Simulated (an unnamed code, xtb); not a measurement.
# Two isomers of C4H11GeN

We compare a, `[GeH3][C@@H]1CCNC1`, a singlet, with b, `[CH3][Ge@H]([NH2])[CH]1CC1`, a singlet. Both are isolated molecules in the gas phase, relaxed with B3LYP/def2-SVP; each stands in its lowest conformer found.

Estimate E(b) − E(a) at the level CCSD(T)/def2-SVP + ΔMP2/def2-TZVPP.

Calculated at CCSD(T)/def2-SVP + ΔMP2/def2-TZVPP: E(b) − E(a) = −10.1 kcal/mol, so structure b lies lower.

Level by level:

| level | geometry | E(b) − E(a) (kcal/mol) | departure from the last row (kcal/mol) | job, with rough time for the two |
| --- | --- | --- | --- | --- |
| GFN2-xTB | GFN2-xTB | +15.4 | +25.5 | optimisation |
| HF/STO-3G | GFN2-xTB | +17.0 | +27.1 | single point, 0.44 s |
| r2SCAN-D4/def2-SVP | GFN2-xTB | −5.5 | +4.6 | single point, 4.3 s |
| B3LYP/def2-SVP | B3LYP/def2-SVP | −4.9 | +5.2 | optimisation, 45 s |
| HF/def2-SVP | B3LYP/def2-SVP | −6.6 | +3.6 | part of the CCSD(T) run |
| MP2/def2-SVP | B3LYP/def2-SVP | −6.5 | +3.6 | part of the CCSD(T) run |
| CCSD(T)/def2-SVP | B3LYP/def2-SVP | −3.5 | +6.6 | single point |
| CCSD(T)/def2-SVP + ΔMP2/def2-TZVPP | B3LYP/def2-SVP | −10.1 |  | single point, 1.9 min |

As drawn, b has 1 C–Ge, 1 Ge–N, 1 C–H, 1 N–H in place of 2 C–N, 2 Ge–H. Structure a has a 5-membered ring, b a 3-membered ring.

GFN2-xTB, HF/STO-3G put the two in the other order. The largest departure from CCSD(T)/def2-SVP + ΔMP2/def2-TZVPP is that of HF/STO-3G, 27.1 kcal/mol. The last row adds to CCSD(T) the change of the MP2 difference between the two basis sets, here −6.6 kcal/mol, a large step that makes the value less sure.

With thermal terms from frequencies at re-optimised GFN2-xTB minima (ideal gas, soft modes damped towards free rotors, one conformer each, 298.15 K, 1 atm): the zero-point term adds −0.5 kcal/mol; ΔH is −9.4 and ΔG −11.8 kcal/mol.

The correlated steps freeze 14 core orbitals; the filled d shell of Ge is correlated, in a basis made for valence electrons. Run with the unnamed code, xtb 6.7.1; the last row on 4 threads of Arm Neoverse V2 on a shared host.
